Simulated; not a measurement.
Reactions of CH3ClGeS (`C[S][Ge][Cl]`).

Computed with an electronic-structure code on PBE0-D4/def2-TZVP structures; ΔE is electronic, products minus reactants. CCSD(T)/CBS is the MP2 limit (def2-TZVPP, def2-QZVPP) plus CCSD(T) − MP2 in def2-TZVPP, frozen cores. This one scheme is used for every species. DFT in def2-TZVPP. B3LYP here is the variant with VWN-RPA as its local correlation; programs differ in this. def2 core potentials past Kr. For Br, Ge, In, Se, Sn outer-core shells are correlated without core-valence functions, which leaves a few kJ/mol of doubt a bond. Scalar relativity is left out up to krypton. Each species was taken in one conformer, which may not be the lowest.

```csv
reaction,r2SCAN-D4 (kcal/mol),ωB97X-V (kcal/mol),B2PLYP (kcal/mol),B3LYP-D4 (kcal/mol)
`C[S][Ge][Cl]` + `[OH][SnH2][SeH]` → `C[O][SnH2][SeH]` + `[SH][Ge][Cl]`,12.0,10.5,11.4,11.0
`C[S][Ge][Cl]` + `OB(F)Br` → `[Cl][Ge][Br]` + `CSB(O)F`,-4.4,-5.9,-5.1,-5.3
`C[S][Ge][Cl]` + `CO[SiH](N)O` → `C[O][Ge][S]C` + `N[SiH](O)Cl`,10.2,9.6,10.5,11.5
`C[S][Ge][Cl]` + `O=C=[N][AlH2]` → `C[S][GeH]` + `O=C=[N][AlH][Cl]`,-11.1,-11.0,-10.6,-9.0
`C[S][Ge][Cl]` + `[CH3][In]([SH])[SH]` → `C[S][Ge][SH]` + `[CH3][In]([SH])[Cl]`,-2.5,-2.2,-2.0,-1.6
`C[S][Ge][Cl]` + `[BH2][AlH][OH]` → `[OH][Ge][Cl]` + `[BH2][AlH][S]C`,7.6,5.7,7.9,8.6
`C[S][Ge][Cl]` + `[F][Sn][SH]` → `C[S][Ge][F]` + `[SH][Sn][Cl]`,-4.1,-4.8,-4.6,-4.3
`C[S][Ge][Cl]` + CH₃OH → `C[O][Ge][Cl]` + CH₃SH,1.4,-1.5,-0.5,0.7
`C[S][Ge][Cl]` + H₂ → `C[S][GeH]` + HCl,25.7,23.4,24.1,25.8
`C[S][Ge][Cl]` + silanol → `[SiH3][O][Ge][Cl]` + CH₃SH,0.3,-3.3,-1.8,-1.1
```

Question: Give the CCSD(T)/CBS values in the same order. (Best estimate.)

Answer: the program gave: 11.9, -4.2, 10.3, -11.7, -2.4, 7.8, -4.0, 0.7, 23.7, -1.2 kcal/mol.

Largest T1 diagnostic: 0.016, for `[F][Sn][SH]`.

Wall times of runs on species here (2 to 12 atoms): PBE0-D4/def2-TZVPP single point (29 runs), 0.05 to 8 s each on 2 to 4 threads; wB97X-V/def2-TZVPP single point (29 runs), 0.15 to 18 s each on 2 to 4 threads; MP2/def2-QZVPP single point (22 runs), 4.3 to 39 s each on 2 to 4 threads, plus one NVIDIA H100 GPU for one of the runs; PBE0-D4/def2-TZVP vibrational analysis (28 runs), 0.15 s to 7.6 min each on 2 to 4 threads. They ran on various AMD EPYC, Arm Neoverse and Intel Xeon processors (where recorded). Some hosts and some GPUs were shared, and the program was a development build.
